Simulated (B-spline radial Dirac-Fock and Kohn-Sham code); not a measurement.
**Characteristic X-ray lines: Mt¹⁶⁺**

System: Mt¹⁶⁺, [Rn] 5f7 (tabulated as the ground configuration, which this calculation does not bear out).

The run's input, task.json:

```json
{"items": [{
  "Z": 109,
  "q": 16,
  "cfg": [[1, 0, 2], [2, 0, 2], [2, 1, 6], [3, 0, 2], [3, 1, 6], [3, 2, 10], [4, 0, 2], [4, 1, 6], [4, 2, 10], [4, 3, 14], [5, 0, 2], [5, 1, 6], [5, 2, 10], [5, 3, 7], [6, 0, 2], [6, 1, 6]],
  "A": 277,
  "rrms": 6.0196,
  "do": ["binding"]
}]}
```

Command: `python xray_run.py task.json out`

The computed values come from a radial atomic solver: Dirac-Fock energy differences between relaxed states, corrected for Breit and QED terms. A line energy is the difference of two single-hole energies; the list is a selection of electric-dipole transitions between resolved j subshells. Electron correlation is not included.

```
        line  energy (eV)  wavelength (Å)
        K-P3     177346.0        0.069911
        K-P2     177293.4        0.069932
        K-O3     176910.6        0.070083
        K-O2     176730.7        0.070154
 Kβ2' (K-N3)     175443.3        0.070669
Kβ2'' (K-N2)     174811.8        0.070924
  Kβ1 (K-M3)     170425.1        0.072750
  Kβ3 (K-M2)     168205.6        0.073710
  Kα1 (K-L3)     151765.6        0.081695
  Kα2 (K-L2)     142592.2        0.086950
       L1-P3      35821.1         0.34612
       L1-P2      35768.4         0.34663
 Lγ4 (L1-O3)      35385.7         0.35038
       L1-O2      35205.8         0.35217
       L2-P1      34655.1         0.35777
 Lγ6 (L2-O4)      34479.7         0.35959
       L2-O1      34031.1         0.36433
 Lγ3 (L1-N3)      33918.3         0.36554
 Lγ2 (L1-N2)      33286.8         0.37247
 Lγ1 (L2-N4)      33219.5         0.37323
```
